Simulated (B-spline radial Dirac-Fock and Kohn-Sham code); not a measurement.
**K-shell conversion coefficients of Ts against transition energy**

Level of theory: a Dirac-Hartree-Slater potential of the neutral atom with a Latter tail (no hole, which puts coefficients of high multipoles low close above an edge), finite nucleus with surface currents; a radial finite-basis atomic code. Subshells within 1 keV of threshold and pair formation are left out.

```
energy (keV)       E1      E4       E5      M1      M2     M4
         240   0.0678  0.0248  0.00906    14.9    21.7   4.83
         245   0.0655  0.0350   0.0154    14.0    20.5   5.56
         267   0.0568  0.0903   0.0650    11.0    16.1   7.87
         276   0.0538   0.115   0.0932    10.0    14.7   8.43
         292   0.0490   0.156    0.149    8.53    12.5   8.98
         371   0.0334   0.277    0.376    4.34    6.39   7.78
         427   0.0268   0.293    0.435    2.92    4.32   6.09
         492   0.0215   0.279    0.433    1.96    2.92   4.50
         500   0.0210   0.276    0.430    1.87    2.79   4.33
         529   0.0193   0.264    0.416    1.60    2.39   3.79
        1000  0.00752   0.111    0.172   0.265   0.443  0.740
        1740  0.00330  0.0423   0.0617  0.0531   0.110  0.182
        2000  0.00267  0.0329   0.0474  0.0350  0.0782  0.130
        2070  0.00254  0.0309   0.0444  0.0316  0.0719  0.120
```

Q: How fast do they fall between 1740 and 2070 keV?

A: As powers of the energy: E1 E^-1.52, E4 E^-1.81, E5 E^-1.90, M1 E^-3.00, M2 E^-2.47, M4 E^-2.42.

Values without a named source are computed, but for edge energies of neutral atoms, which are taken from tables.
